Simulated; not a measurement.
Stepwise reaction of `C[SiH](O)[Si](O)(F)F` with hydrogen, as a gas-phase model of exchange steps in deposition or etching. ΔE in kJ/mol.

Isolated molecules relaxed with PBE0-D4/def2-TZVP; ΔE leaves out vibrations. CCSD(T)/CBS adds triple-zeta CCSD(T) − MP2 to the extrapolated MP2 energy (def2 sets, frozen cores). This one scheme is used for every species. DFT in def2-TZVPP. B3LYP here is the variant with VWN-RPA as its local correlation; programs differ in this. One conformer a species, not always the lowest.

| step | reaction | PBE-D4 | B3LYP-D4 | ωB97M-V | CCSD(T)/CBS |
| --- | --- | --- | --- | --- | --- |
| 2 | `C[Si@H](O)[Si@H](O)F` + H₂ → `C[SiH](O)[SiH2]O` + H–F | 126.9 | 135.6 | 135.0 | 130.5 |

**Question.** Give the row of step 1, `C[SiH](O)[Si](O)(F)F` + H₂ → `C[Si@H](O)[Si@H](O)F` + H–F. (An estimate is asked.)

**Answer.** The calculation gave: 
| step | reaction | PBE-D4 | B3LYP-D4 | ωB97M-V | CCSD(T)/CBS |
| --- | --- | --- | --- | --- | --- |
| 1 | `C[SiH](O)[Si](O)(F)F` + H₂ → `C[Si@H](O)[Si@H](O)F` + H–F | 138.5 | 147.8 | 147.5 | 143.6 |

**Question.** By hand: ΔE of the 2 steps together at CCSD(T)/CBS.

**Answer.** (143.6) + (130.5) = 274.1 kJ/mol, or 137.1 kJ/mol a step.

In ΔE each step is lower than the one before. All are uphill at CCSD(T)/CBS. PBE-D4 differs from CCSD(T)/CBS by -5.1 to -3.6 kJ/mol a step. Isolated molecules leave out the surface, adducts and barriers. Largest T1 diagnostic: 0.012.

Wall times of runs on species here (2 to 13 atoms): B97M-V/def2-TZVPP single point (3 runs), 0.15 to 16 s each on 2 threads; PBE0-D4/def2-TZVP relaxation (5 runs), 0.15 to 71 s each on 2 to 4 threads, plus one NVIDIA H100 GPU for 2 of the runs. They ran on AMD EPYC 7R13 or Arm Neoverse V2 (where recorded). Some hosts and some GPUs were shared with other jobs. The program was a development build.
